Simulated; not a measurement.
The rutherfordium ion Rf12+, 92 electrons, occupied as [Hg] 5f6.25 6p5.75 (fractional occupations, a model configuration). Calculated with a radial shooting solver on a logarithmic mesh with Libxc functionals: Dirac Kohn-Sham, PBEsol, spin-unpolarised, spherical densities, finite nucleus; open shells fill j = l - 1/2 first; Fermi nuclear charge, rms radius 5.95 fm (estimated from 0.836 A^(1/3) + 0.57 fm).

Unscreened Slater integrals over Kohn-Sham orbitals (hartree). Large and small components are both included.

F0(6p3/2,6p3/2): 0.72840
F2(6p3/2,6p3/2): 0.40249
F0(6p3/2,5f7/2): 0.84109
F2(6p3/2,5f7/2): 0.35364
G2(6p3/2,5f7/2): 0.15997
G4(6p3/2,5f7/2): 0.13273
F0(6p3/2,5f5/2): 0.84424
F2(6p3/2,5f5/2): 0.34999
G2(6p3/2,5f5/2): 0.15293
G4(6p3/2,5f5/2): 0.12791
F0(6p3/2,6p1/2): 0.76991
G2(6p3/2,6p1/2): 0.38326
F0(5f7/2,5f7/2): 1.1241
F2(5f7/2,5f7/2): 0.58058
F4(5f7/2,5f7/2): 0.38987
F6(5f7/2,5f7/2): 0.29079
F0(5f7/2,5f5/2): 1.1332
F2(5f7/2,5f5/2): 0.58481
F4(5f7/2,5f5/2): 0.39262
G2(5f7/2,5f5/2): 0.58340
G4(5f7/2,5f5/2): 0.39182
G6(5f7/2,5f5/2): 0.29225
F0(5f7/2,6p1/2): 0.92355
G4(5f7/2,6p1/2): 0.19823
F0(5f5/2,5f5/2): 1.1427
F2(5f5/2,5f5/2): 0.58951
F4(5f5/2,5f5/2): 0.39581
F0(5f5/2,6p1/2): 0.92779
G2(5f5/2,6p1/2): 0.24572
F0(6p1/2,6p1/2): 0.82517

Time and hardware: the run behind this took 0.18 s (wall time) on one thread of Arm Neoverse V2. The host was shared with other jobs, which can slow a run.
